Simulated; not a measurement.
The numbers below are computed, except where a source is named.
Correlation energies from several functionals, in hartree. Species: Lr2+ [Rn] 5f14 7s1; Rf4+ [Rn] 5f14. Level of theory: non-relativistic Kohn-Sham, r2SCAN, spin-polarised, spherical densities, point nucleus; meta-GGA in the generalised Kohn-Sham scheme (a radial shooting solver on a logarithmic mesh with Libxc functionals). Every spin shell is full or empty, so the densities are truly spherical. Functionals are evaluated on that one density, not self-consistently.

functional     Lr2+     Rf4+
PW92        -11.007  -11.044
VWN5        -11.050  -11.088
Wigner      -5.4789  -5.4705
Chachiyo    -10.898  -10.937
PBE         -6.6332  -6.6563
PBEsol      -7.3782  -7.4003
LYP         -5.6495  -5.6490
P86         -7.4188  -7.4418
PW91        -7.0944  -7.1208
OP (B88)    -5.5724  -5.5864
TPSS        -6.6281  -6.6529
revTPSS     -6.6730  -6.6959
SCAN        -6.6959  -6.7061
r2SCAN      -6.6983  -6.7052
B95         -8.3093  -8.3554

Of two timed runs behind this, the shorter took 0.29 s of wall time and the longer 0.32 s, on one thread (processor not recorded).
